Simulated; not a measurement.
Values are calculated unless marked as measured or tabulated.
Q: Excited configurations of the rutherfordium ion Rf5+: one electron is placed in a higher orbital outside [Rn] 5f12. The ground configuration is [Rn] 5f13. Code: a radial shooting solver on a logarithmic mesh with Libxc functionals. Model: scalar-relativistic Kohn-Sham, r2SCAN, spin-polarised, spherical densities, finite nucleus; open shells are filled with parallel spins first (spin-orbit coupling, left out, can overturn this in heavy ions); meta-GGA in the generalised Kohn-Sham scheme; Fermi nuclear charge, rms radius 5.95 fm (estimated from 0.836 A^(1/3) + 0.57 fm). Excitation = E - E(ground); binding = E(ion) - E, where the ion is the core of charge +6; n* = 6/sqrt(2 binding) in atomic units, and the quantum defect is n - n*.

| outer orbital | excitation (eV) | binding (eV) | n* | quantum defect | eigenvalue (eV) | <r> (bohr) |
|---|---|---|---|---|---|---|
| 6d | 27.774 | 57.415 | 2.921 | 3.079 | -51.740 | 1.820 |
| 6f | 55.016 | 30.173 | 4.029 | 1.971 | -27.066 | 3.066 |
| 7s | 31.381 | 53.808 | 3.017 | 3.983 | -50.161 | 2.381 |
| 7d | 55.267 | 29.922 | 4.046 | 2.954 | -27.588 | 3.749 |
| 7f | 65.757 | 19.432 | 5.021 | 1.979 | -17.771 | 5.370 |

Estimate the row for 7p.

A: excitation (eV) 43.569; binding (eV) 41.620; n* 3.431; quantum defect 3.569; eigenvalue (eV) -38.696; <r> (bohr) 2.914. The Delta-SCF ionisation energy is 85.189 eV (NIST Atomic Spectra Database: 77 eV, theoretical). Self-interaction in the functional shifts the binding energies and quantum defects, so they are the method's values and not measured ones. Open shells are spherical and high-spin; term and fine-structure splittings are not resolved. Spin-orbit splitting is averaged out at the scalar-relativistic level.

Timing: 8 timed runs behind this needed 0.37 to 0.49 s of wall time each (median 0.41 s), on one thread (processor not recorded).
